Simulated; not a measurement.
Values are calculated unless marked as measured or tabulated.
No I, 102 electrons, occupied as [Rn] 5f12 6d2 7s1 7p1 (not the ground configuration).

Level of theory: scalar-relativistic Kohn-Sham, PBEsol, spin-unpolarised, spherical densities, point nucleus (a radial shooting solver on a logarithmic mesh with Libxc functionals).

Energy parts (eV):
total: -995479.22
kinetic: 1238916.42
electron-nucleus: -2582666.36
Hartree: 363593.74
exchange-correlation: -15323.02

Orbitals (lengths in bohr, moments of r in powers of bohr; <r^-3> diverges for s and p1/2; r(90%) holds 90 % of the orbital's charge):
| orbital | occ. | eigenvalue (eV) | <r^4> | <r^2> | r(90%) | <r^-3> |
|---|---|---|---|---|---|---|
| 1s | 2 | -150441.7 | 1.094e-07 | 0.0001915 | 0.0217 | - |
| 2s | 2 | -29320.16 | 0.00001419 | 0.002824 | 0.0764 | - |
| 2p | 6 | -23264.36 | 0.00001474 | 0.002707 | 0.0770 | 74820 |
| 3s | 2 | -7644.225 | 0.0005002 | 0.01818 | 0.185 | - |
| 3p | 6 | -6004.335 | 0.0006593 | 0.02052 | 0.199 | 18920 |
| 3d | 10 | -4821.427 | 0.0005180 | 0.01727 | 0.188 | 1885 |
| 4s | 2 | -2066.766 | 0.009622 | 0.08216 | 0.386 | - |
| 4p | 6 | -1534.537 | 0.01432 | 0.09946 | 0.427 | 5251 |
| 4d | 10 | -1083.823 | 0.01753 | 0.1074 | 0.451 | 486.1 |
| 4f | 14 | -633.8383 | 0.01737 | 0.1006 | 0.451 | 112.7 |
| 5s | 2 | -488.4489 | 0.1526 | 0.3310 | 0.766 | - |
| 5p | 6 | -316.5578 | 0.2643 | 0.4317 | 0.880 | 1386 |
| 5d | 10 | -160.2739 | 0.4971 | 0.5767 | 1.03 | 108.7 |
| 6s | 2 | -74.6033 | 3.485 | 1.558 | 1.68 | - |
| 6p | 6 | -33.9928 | 9.683 | 2.531 | 2.17 | 217.9 |
| 5f | 12 | -17.6595 | 2.821 | 1.178 | 1.55 | 14.37 |
| 7s | 1 | -6.7658 | 233.3 | 12.22 | 4.83 | - |
| 6d | 2 | -3.7319 | 153.3 | 8.669 | 4.29 | 6.178 |
| 7p | 1 | -1.9392 | 1511 | 30.00 | 7.69 | 12.90 |

The highest occupied level is 7p at -1.939 eV. Summed over all electrons, <r^2> = 104.6 bohr^2, which gives a Langevin (diamagnetic) susceptibility term of -82.8 x 10^-6 cm^3/mol.

Cost: the calculation behind this took 0.24 s on one thread (processor not recorded).
